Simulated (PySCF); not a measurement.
Gas-phase reaction: 2 GaH + 2 C4H8 (1-butene) ⇌ Ga2H6 + 4 C2H3 (vinyl)

Computed with PySCF and rigid-rotor harmonic-oscillator thermochemistry at 1 bar. S°(298 K) at PBE0/def2-TZVP differs from the NASA 1993 table for C4H8 (1-butene) (-15 J/mol/K); whether the harmonic model or the table's entry is off was not settled. † marks an energy on the PBE0/def2-TZVP geometry and frequencies; other levels use their own. Open shells (unrestricted): C2H3 (vinyl) (multiplicity 2); the rest are closed-shell singlets. Ga: all electrons, no relativistic terms. GaH, Ga2H6: computed as isolated molecules; such fragments, hydroxides, amides, oligomers or adducts are transient or little studied in the gas. The harmonic model lacks anharmonicity and excited electronic states, which grow with temperature; levels with a mode under 35 cm⁻¹ are left out. Internal rotation in C4H8 (1-butene) is treated as a harmonic vibration of one conformer, which makes the entropy rough.

```
level               ΔE electronic, kJ  ΔH°(298 K), kJ  ΔS°(298 K), J/K  ΔG°(1000 K), kJ
------------------  -----------------  --------------  ---------------  ---------------
BLYP/def2-TZVP†                   959             876              246              616
M06-2X/def2-TZVP†                1018             936              246              675
PBE/def2-SVP                     1020             939              248              676
PBE0/def2-QZVP†                   990             908              246              647
PBE0/def2-SVP†                   1023             941              246              681
PBE0/def2-TZVP                    993             911              246              650
LDA/def2-TZVP†                   1087            1005              246              745
ωB97X-V/def2-TZVP†               1014             932              246              671
```
ΔH° is lowest at BLYP/def2-TZVP† and highest at LDA/def2-TZVP†. No reference value is set beside these.
